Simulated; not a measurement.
Someone proposes this structure and relaxes it. TeCl4 (intended: SMILES Cl[Te](Cl)(Cl)Cl), every atom displaced at random, sigma 0.20 A.

```xyz
5

Te    -0.0601    -0.0346     0.5856
Cl     1.5142    -1.4115    -0.5752
Cl     1.9174     1.5601     0.3780
Cl    -1.0993     1.5278    -0.5397
Cl    -2.2722    -1.6417     0.1513
```
Charge 0, spin multiplicity 1.

**Question.** Does this structure survive relaxation with B3LYP (VWN5)/def2-TZVP with def2 ECPs, restricted, and what comes out?

**Answer.** After 8 energy evaluations the energy has fallen by 19.7 kcal/mol and the intended bonds are there. The end point (C2v): minimum.

Final geometry:
Distances (Å): Te1–Cl2 2.329, Te1–Cl3 2.470, Te1–Cl4 2.329, Te1–Cl5 2.470; angles (°): Cl2–Te1–Cl3 90.5, Cl2–Te1–Cl4 100.4, Cl2–Te1–Cl5 90.5, Cl3–Te1–Cl4 90.5, Cl3–Te1–Cl5 178.5, Cl4–Te1–Cl5 90.5.

Bonds are judged by distance (1.2 times the sum of covalent radii, 1.32 for bridging hydrogen, 1.5 where pieces are held stiffly; atoms across a flat four-ring of two O, N, S or halogen bridges, and doubly bridged s-block atoms, are not joined).
